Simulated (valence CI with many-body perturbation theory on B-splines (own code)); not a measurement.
# Forbidden lines of Cm24+

Level of theory: configuration interaction combined with many-body perturbation theory (CI+MBPT): four valence electrons over a frozen Dirac-Fock core [Xe] 4f14, radial functions for each j: 7 s, 7 p, 8 d, 6 f, 4 g, 1 h, with the one-electron correlation potential Σ1, the two-electron term Σ2, the three-electron term Σ3, Breit, model QED; selected CI, second order for the rest, scaled by the run's own slope (own B-spline code, finite nucleus).

No measured spectrum was set against this ion. As an estimate, terms of the open shell hold to 2 to 4 % of their energy, and close levels can change places. Excitations out of the core, of the other parity, are not computed and may begin above about 87.6 eV (a cautious bound); beyond it only levels of the ground parity were kept, without lifetimes.

Lines 51 to 100 of 120 in falling wavelength, among levels below 87.56 eV, chosen from the decays that carry over 1 % of a level's rate. Wavelengths and rates use the calculated energies, so an error of 5000 cm⁻¹ moves a line at 877.5 Å by 4.4 % and its rate by three times that or more. Electric multipoles are in the length gauge, E1 and E2 with the static RPA response of the core. S is in atomic units (e²a₀⁴ for E2 and M2, e²a₀⁶ for E3), for M1 in squared Bohr magnetons. Weak lines are less certain than strong ones. Lines between different terms over intervals too small for the method are left out, as are lines whose strength nearly cancels.

Levels are named by their leading jj configuration (3d3/2^4 stands for four electrons in 3d with j = 3/2), which in mixed levels can hold well under half, so a name can repeat and another be missing. Letters in brackets count levels of one name in rising energy.

```
λ vac (Å)                      Upper                      Lower  Type   A (s⁻¹)  S (a.u.)
    877.5      (5d3/2^2 5d5/2^2) J=6        (5d3/2^3 5d5/2) J=4    E2  8.97e+00  5.42e-02
    875.2    (5d3/2 5d5/2^3) J=3 [a]  (5d3/2^2 5d5/2^2) J=3 [a]    M1  2.09e+04  3.64e+00
    871.8    (5d3/2 5d5/2^3) J=4 [a]  (5d3/2^2 5d5/2^2) J=4 [a]    M1  3.65e+04  8.08e+00
    870.5  (5d3/2^2 5d5/2^2) J=2 [a]        (5d3/2^3 5d5/2) J=1    M1  3.33e+04  4.07e+00
    867.9    (5d3/2 5d5/2^3) J=4 [b]  (5d3/2^2 5d5/2^2) J=4 [c]    M1  9.16e+03  2.00e+00
    867.6  (5d3/2^2 5d5/2^2) J=2 [b]        (5d3/2^3 5d5/2) J=3    M1  1.12e+02  1.35e-02
    853.0        (5d3/2 5d5/2^3) J=5      (5d3/2^2 5d5/2^2) J=5    M1  7.98e+03  2.02e+00
    852.8    (5d3/2 5d5/2^3) J=2 [a]  (5d3/2^2 5d5/2^2) J=3 [b]    M1  1.41e+04  1.62e+00
    848.8    (5d3/2 5d5/2^3) J=3 [b]  (5d3/2^2 5d5/2^2) J=2 [b]    M1  6.24e+03  9.91e-01
    848.4              (5d5/2^4) J=2    (5d3/2 5d5/2^3) J=3 [b]    M1  5.88e+03  6.66e-01
    846.7              (5d5/2^4) J=4        (5d3/2 5d5/2^3) J=5    M1  9.51e+03  1.93e+00
    845.9  (5d3/2^2 5d5/2^2) J=3 [b]        (5d3/2^3 5d5/2) J=2    M1  5.34e+02  8.39e-02
    839.7    (5d3/2 5d5/2^3) J=1 [b]  (5d3/2^2 5d5/2^2) J=2 [c]    M1  1.24e+04  8.19e-01
    837.0    (5d3/2 5d5/2^3) J=3 [b]  (5d3/2^2 5d5/2^2) J=4 [b]    M1  4.61e+03  7.01e-01
    834.1        (5d3/2 5d5/2^3) J=6      (5d3/2^2 5d5/2^2) J=5    M1  1.36e+04  3.80e+00
    833.4    (5d3/2 5d5/2^3) J=3 [c]  (5d3/2^2 5d5/2^2) J=2 [c]    M1  9.00e+03  1.35e+00
    830.1  (5d3/2^2 5d5/2^2) J=3 [b]        (5d3/2^3 5d5/2) J=4    M1  1.24e+04  1.84e+00
    824.0    (5d3/2 5d5/2^3) J=3 [a]  (5d3/2^2 5d5/2^2) J=2 [a]    M1  3.33e+04  4.84e+00
    822.8    (5d3/2 5d5/2^3) J=3 [b]  (5d3/2^2 5d5/2^2) J=3 [b]    M1  1.36e+04  1.96e+00
    820.1  (5d3/2^2 5d5/2^2) J=2 [b]        (5d3/2^3 5d5/2) J=2    M1  5.70e+03  5.83e-01
    818.7              (5d5/2^4) J=2    (5d3/2 5d5/2^3) J=2 [a]    M1  2.04e+04  2.08e+00
    816.2  (5d3/2^2 5d5/2^2) J=4 [b]        (5d3/2^3 5d5/2) J=4    M1  1.58e+02  2.87e-02
    814.2        (5d3/2^3 5d5/2) J=2              (5d3/2^4) J=0    E2  5.23e+01  8.35e-02
    801.2    (5d3/2 5d5/2^3) J=2 [a]      (5d3/2^2 5d5/2^2) J=1    M1  6.06e+03  5.78e-01
    776.2    (5d3/2 5d5/2^3) J=2 [b]  (5d3/2^2 5d5/2^2) J=2 [c]    M1  1.38e+04  1.19e+00
    775.3        (5d3/2 5d5/2^3) J=5  (5d3/2^2 5d5/2^2) J=4 [a]    M1  4.71e+03  8.96e-01
    765.4    (5d3/2 5d5/2^3) J=1 [a]  (5d3/2^2 5d5/2^2) J=2 [a]    M1  2.97e+04  1.48e+00
    764.0              (5d5/2^4) J=4    (5d3/2 5d5/2^3) J=3 [a]    M1  2.47e+04  3.67e+00
    756.4    (5d3/2 5d5/2^3) J=1 [a]  (5d3/2^2 5d5/2^2) J=0 [a]    M1  2.73e+04  1.32e+00
    755.4              (5d5/2^4) J=4    (5d3/2 5d5/2^3) J=4 [a]    M1  3.88e+04  5.58e+00
    718.7  (5d3/2^2 5d5/2^2) J=2 [c]        (5d3/2^3 5d5/2) J=3    M1  2.41e+04  1.66e+00
    716.6              (5d5/2^4) J=2    (5d3/2 5d5/2^3) J=1 [a]    M1  2.86e+04  1.95e+00
    714.1              (5d5/2^4) J=0    (5d3/2 5d5/2^3) J=1 [b]    M1  7.20e+04  9.72e-01
    709.4    (5d3/2 5d5/2^3) J=2 [a]  (5d3/2^2 5d5/2^2) J=3 [a]    M1  1.30e+04  8.61e-01
    699.5    (5d3/2 5d5/2^3) J=1 [b]  (5d3/2^2 5d5/2^2) J=2 [b]    M1  9.82e+02  3.74e-02
    694.3        (5d3/2 5d5/2^3) J=0      (5d3/2^2 5d5/2^2) J=1    M1  2.56e+04  3.18e-01
    688.5    (5d3/2 5d5/2^3) J=3 [b]  (5d3/2^2 5d5/2^2) J=3 [a]    M1  3.97e+03  3.36e-01
    687.2    (5d3/2 5d5/2^3) J=3 [c]  (5d3/2^2 5d5/2^2) J=4 [b]    M1  1.42e+03  1.20e-01
    685.8  (5d3/2^2 5d5/2^2) J=2 [c]        (5d3/2^3 5d5/2) J=2    M1  8.02e+03  4.80e-01
    679.4    (5d3/2 5d5/2^3) J=3 [b]  (5d3/2^2 5d5/2^2) J=4 [a]    M1  4.57e+03  3.72e-01
    679.1  (5d3/2^2 5d5/2^2) J=4 [c]        (5d3/2^3 5d5/2) J=3    M1  8.36e+03  8.73e-01
    671.8              (5d5/2^4) J=2    (5d3/2 5d5/2^3) J=3 [a]    M1  2.07e+04  1.17e+00
    669.3  (5d3/2^2 5d5/2^2) J=2 [b]        (5d3/2^3 5d5/2) J=1    M1  1.18e+03  6.55e-02
    662.5    (5d3/2 5d5/2^3) J=4 [b]  (5d3/2^2 5d5/2^2) J=3 [b]    M1  9.79e+03  9.50e-01
    656.4    (5d3/2 5d5/2^3) J=3 [b]  (5d3/2^2 5d5/2^2) J=2 [a]    M1  8.61e+02  6.32e-02
    654.9    (5d3/2 5d5/2^3) J=2 [b]  (5d3/2^2 5d5/2^2) J=2 [b]    M1  9.54e+02  4.96e-02
    648.4    (5d3/2 5d5/2^3) J=1 [b]      (5d3/2^2 5d5/2^2) J=1    M1  6.45e+03  1.96e-01
    639.3    (5d3/2 5d5/2^3) J=2 [b]  (5d3/2^2 5d5/2^2) J=3 [b]    M1  3.00e+03  1.45e-01
    609.9    (5d3/2 5d5/2^3) J=2 [b]      (5d3/2^2 5d5/2^2) J=1    M1  6.38e+03  2.68e-01
    606.7    (5d3/2 5d5/2^3) J=4 [b]      (5d3/2^2 5d5/2^2) J=5    M1  1.26e+04  9.36e-01
```

Timing: the run behind this needed 4.1 min (wall time) on one thread of Intel Xeon at 2.3 GHz. The host was shared with other jobs, which can slow a run.
